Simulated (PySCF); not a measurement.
Cl2GaH3O2, neutral, multiplicity 1. Atoms are numbered in the order given.

```xyz
8

Ga    -0.1198     0.1410    -0.1004
Cl     1.5973     0.0456    -1.4044
Cl     0.2152     0.2237     2.0456
O     -1.6781     0.8058    -0.7290
H     -1.6079     1.5158    -1.3784
O     -1.1064    -1.6952    -0.1159
H     -1.9629    -1.3587    -0.4463
H     -1.2514    -1.9921     0.7981
```
Charge 0, spin multiplicity 1.

The structure is a stationary point at B3LYP-D3(BJ)/def2-SVP. The structure was generated by enumeration; whether it is a known compound was not checked. The values are those of a single conformer.

All values below come from B3LYP-D3(BJ)/def2-SVP (PySCF 2.14.0).

Frequencies are harmonic and unscaled.

Q: Give all harmonic wavenumbers and intensities. (An estimate is asked for; the answer gives what the named calculation found.)

A: 
```json
[
 {"mode": "1", "ν (cm⁻¹)": "99", "IR (km/mol)": "3.3", "Raman (Å⁴/amu)": "0.3", "depolarisation": "0.75", "moving atoms (share of kinetic energy)": "O 52 %, Cl 21 %, H 18 %, Ga 10 %"},
 {"mode": "2", "ν (cm⁻¹)": "110", "IR (km/mol)": "6.9", "Raman (Å⁴/amu)": "1.1", "depolarisation": "0.75", "moving atoms (share of kinetic energy)": "O 45 %, Cl 38 %, Ga 9 %"},
 {"mode": "3", "ν (cm⁻¹)": "121", "IR (km/mol)": "5.7", "Raman (Å⁴/amu)": "2.3", "depolarisation": "0.73", "moving atoms (share of kinetic energy)": "Cl 50 %, Ga 22 %, O 16 %, H 12 %"},
 {"mode": "4", "ν (cm⁻¹)": "162", "IR (km/mol)": "33.4", "Raman (Å⁴/amu)": "2.1", "depolarisation": "0.71", "moving atoms (share of kinetic energy)": "O 35 %, H 34 %, Cl 18 %, Ga 12 %"},
 {"mode": "5", "ν (cm⁻¹)": "176", "IR (km/mol)": "71.3", "Raman (Å⁴/amu)": "0.6", "depolarisation": "0.65", "moving atoms (share of kinetic energy)": "O 52 %, Ga 19 %, Cl 17 %, H 12 %"},
 {"mode": "6", "ν (cm⁻¹)": "196", "IR (km/mol)": "33.1", "Raman (Å⁴/amu)": "0.9", "depolarisation": "0.70", "moving atoms (share of kinetic energy)": "H 60 %, O 20 %, Ga 13 %"},
 {"mode": "7", "ν (cm⁻¹)": "318", "IR (km/mol)": "66.3", "Raman (Å⁴/amu)": "1.2", "depolarisation": "0.75", "moving atoms (share of kinetic energy)": "H 85 %, O 11 %"},
 {"mode": "8", "ν (cm⁻¹)": "345", "IR (km/mol)": "22.1", "Raman (Å⁴/amu)": "1.2", "depolarisation": "0.06", "moving atoms (share of kinetic energy)": "O 67 %, Ga 16 %, H 14 %"},
 {"mode": "9", "ν (cm⁻¹)": "380", "IR (km/mol)": "29.7", "Raman (Å⁴/amu)": "10.7", "depolarisation": "0.12", "moving atoms (share of kinetic energy)": "Cl 79 %, Ga 13 %"},
 {"mode": "10", "ν (cm⁻¹)": "433", "IR (km/mol)": "79.3", "Raman (Å⁴/amu)": "2.3", "depolarisation": "0.75", "moving atoms (share of kinetic energy)": "Cl 57 %, Ga 38 %"},
 {"mode": "11", "ν (cm⁻¹)": "602", "IR (km/mol)": "309.3", "Raman (Å⁴/amu)": "1.1", "depolarisation": "0.41", "moving atoms (share of kinetic energy)": "H 80 %, O 15 %"},
 {"mode": "12", "ν (cm⁻¹)": "678", "IR (km/mol)": "80.5", "Raman (Å⁴/amu)": "6.5", "depolarisation": "0.13", "moving atoms (share of kinetic energy)": "O 77 %, Ga 15 %"},
 {"mode": "13", "ν (cm⁻¹)": "717", "IR (km/mol)": "88.1", "Raman (Å⁴/amu)": "3.5", "depolarisation": "0.63", "moving atoms (share of kinetic energy)": "H 79 %, O 16 %"},
 {"mode": "14", "ν (cm⁻¹)": "806", "IR (km/mol)": "106.4", "Raman (Å⁴/amu)": "1.4", "depolarisation": "0.75", "moving atoms (share of kinetic energy)": "H 91 %"},
 {"mode": "15", "ν (cm⁻¹)": "1585", "IR (km/mol)": "84.5", "Raman (Å⁴/amu)": "4.3", "depolarisation": "0.74", "moving atoms (share of kinetic energy)": "H 93 %"},
 {"mode": "16", "ν (cm⁻¹)": "3672", "IR (km/mol)": "91.7", "Raman (Å⁴/amu)": "57.0", "depolarisation": "0.08", "moving atoms (share of kinetic energy)": "H 96 %"},
 {"mode": "17", "ν (cm⁻¹)": "3801", "IR (km/mol)": "147.4", "Raman (Å⁴/amu)": "30.8", "depolarisation": "0.41", "moving atoms (share of kinetic energy)": "H 93 %"},
 {"mode": "18", "ν (cm⁻¹)": "3868", "IR (km/mol)": "71.7", "Raman (Å⁴/amu)": "109.3", "depolarisation": "0.26", "moving atoms (share of kinetic energy)": "H 94 %"}
]
```
